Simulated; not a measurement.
Two members of one family (Sn13H20 nanocrystal and its variants), computed with an electronic-structure code in the gas phase; def2 core potentials for Sn, no spin–orbit coupling. Binding counts from free atoms in the multiplicity of their measured ground term, without zero-point energy. The structures are stationary points that may keep the symmetry of their start.

First: Sn13H20 (singlet, charge 0, PBE-D4/def2-SVP geometry).

Cartesian coordinates in Å:
```
Sn 2.099 -3.461 -1.039
Sn 0.371 3.511 2.868
Sn 0.149 -1.462 2.570
Sn 2.289 1.123 -0.633
Sn -0.348 -0.844 -3.902
Sn -2.264 1.305 -0.267
Sn -2.507 -3.276 -0.668
Sn 2.549 3.334 1.098
Sn 2.318 -1.318 0.779
Sn -0.329 -3.262 -2.456
Sn -2.068 3.520 1.468
Sn -2.259 -1.133 1.148
Sn -0.116 1.309 -2.096
H 2.169 -4.974 -0.187
H 3.431 -3.437 -2.155
H 0.506 4.947 3.837
H 0.402 2.155 3.949
H 0.149 -3.019 3.342
H 0.298 -0.263 3.817
H 3.629 1.117 -1.748
H 0.968 -0.808 -5.037
H -1.820 -0.695 -4.815
H -3.762 1.412 -1.154
H -2.560 -4.785 0.193
H -3.994 -3.139 -1.555
H 4.042 3.231 1.983
H 2.617 4.788 0.150
H 3.814 -1.452 1.664
H -0.472 -4.604 -3.558
H -3.405 3.533 2.578
H -2.168 4.980 0.532
H -3.601 -1.153 2.263
H -0.126 2.820 -2.967
```

```tsv
level	HOMO (eV)	LUMO (eV)	gap (eV)	binding per atom (eV)
PBE-D4/def2-SVP	-5.94	-2.57	3.38	2.41
BLYP-D4/def2-TZVP	-5.85	-2.71	3.15	2.38
r2SCAN-D4/def2-TZVP	-6.21	-2.50	3.72	2.44
PBE0-D4/def2-SVP	-6.80	-1.82	4.99	2.41
PBE0-D4/def2-TZVP	-6.82	-1.91	4.91	2.42
```

Second: Sn12GeH20, 1 Ge, core (singlet, charge 0, PBE-D4/def2-SVP geometry).

| atom | x (Å) | y (Å) | z (Å) |
| --- | --- | --- | --- |
| Sn1 | 3.171 | 1.269 | 2.419 |
| Sn2 | -3.945 | -2.171 | 0.382 |
| Sn3 | 0.996 | -2.553 | 1.230 |
| Sn4 | -1.336 | 1.430 | 1.610 |
| Sn5 | 1.353 | 3.340 | -1.240 |
| Sn6 | -0.784 | -0.280 | -2.393 |
| Sn7 | 3.748 | -0.525 | -1.783 |
| Sn8 | -3.851 | 0.192 | 1.901 |
| Sn9 | 0.746 | -0.146 | 2.668 |
| Sn10 | 3.563 | 1.866 | -0.306 |
| Sn11 | -3.275 | -1.594 | -2.286 |
| Sn12 | 1.319 | -1.926 | -1.496 |
| Ge13 | -0.864 | 1.931 | -0.943 |
| H14 | 4.495 | 0.326 | 3.035 |
| H15 | 3.109 | 2.739 | 3.344 |
| H16 | -5.511 | -2.917 | 0.485 |
| H17 | -2.787 | -3.296 | 1.020 |
| H18 | 2.398 | -3.415 | 1.791 |
| H19 | -0.379 | -3.584 | 1.480 |
| H20 | -1.341 | 2.958 | 2.452 |
| H21 | 1.210 | 4.833 | -0.362 |
| H22 | 1.561 | 3.738 | -2.920 |
| H23 | -0.444 | 0.186 | -4.039 |
| H24 | 5.079 | -1.489 | -1.221 |
| H25 | 4.040 | -0.165 | -3.458 |
| H26 | -4.173 | -0.136 | 3.576 |
| H27 | -5.089 | 1.272 | 1.337 |
| H28 | 0.415 | -0.487 | 4.345 |
| H29 | 5.017 | 2.805 | -0.506 |
| H30 | -3.234 | -3.044 | -3.241 |
| H31 | -4.497 | -0.561 | -2.963 |
| H32 | 1.349 | -3.388 | -2.443 |
| H33 | -2.059 | 2.793 | -1.476 |

Estimate the same table for the second.


```tsv
level	HOMO (eV)	LUMO (eV)	gap (eV)	binding per atom (eV)
PBE-D4/def2-SVP	-5.95	-2.45	3.50	2.44
BLYP-D4/def2-TZVP	-5.87	-2.60	3.27	2.41
r2SCAN-D4/def2-TZVP	-6.23	-2.38	3.85	2.47
PBE0-D4/def2-SVP	-6.83	-1.69	5.14	2.44
PBE0-D4/def2-TZVP	-6.85	-1.78	5.06	2.45
```

Wall-clock times with 33 atoms in the input: PBE-D4/def2-SVP single point (2 runs), 6.5 to 7 s each; PBE0-D4/def2-SVP single point (2 runs), 8 to 8.5 s each; BLYP-D4/def2-TZVP single point (3 runs), 9.5 to 12 s each; r2SCAN-D4/def2-TZVP single point (2 runs), 12 to 14 s each; PBE0-D4/def2-TZVP single point (8 runs), 7 to 41 s each; PBE-D4/def2-SVP relaxation (2 runs), 35 to 41 s each. They ran on one NVIDIA H100 GPU, with 2 threads of AMD EPYC 7R13. Launch command: `dft run in.yaml --threads 2 --pin off --events-out ev --progress --plain --max-ram 32768MiB --backend cuda --devices 0, --max-vram 18GiB`. Each time covers all that its run computed. The hosts and some GPUs were shared, so the times are rough. The program was a development build.
